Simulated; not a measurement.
Exchange energies: the exact (Fock) value of the Kohn-Sham orbitals and density-functional approximations, as 100 (|E| - |E exact|)/|E exact|, negative where the magnitude is too small. Species: Mg8+ [He] 2s2; Bh [Rn] 5f14 6d5 7s2; Mn [Ar] 3d5 4s2. Calculated with a radial shooting solver on a logarithmic mesh with Libxc functionals: non-relativistic Kohn-Sham, PBE, spin-polarised, spherical densities, point nucleus. Every spin shell is full or empty, so the densities are truly spherical. Functionals are evaluated on that one density, not self-consistently.

\begin{tabular}{lrrr}
functional & Mg8+ & Bh & Mn \\ \hline
exact (hartree) & -9.22438 & -553.071 & -50.8762 \\
LDA & -12.56 & -3.33 & -6.41 \\
PBEsol & -5.16 & -1.60 & -2.76 \\
AM05 & -9.93 & -3.18 & -5.76 \\
G96 & -0.07 & +0.47 & +0.41 \\
EV93 & +4.45 & -0.58 & +0.70 \\
TPSS & +0.55 & -0.50 & +0.26 \\
SCAN & -0.41 & -0.03 & +0.40 \\
r2SCAN & -0.50 & -0.25 & +0.13 \\
\end{tabular}

Timing: 3 timed runs behind this needed 0.14 to 0.58 s of wall time each, on one thread (processor not recorded).
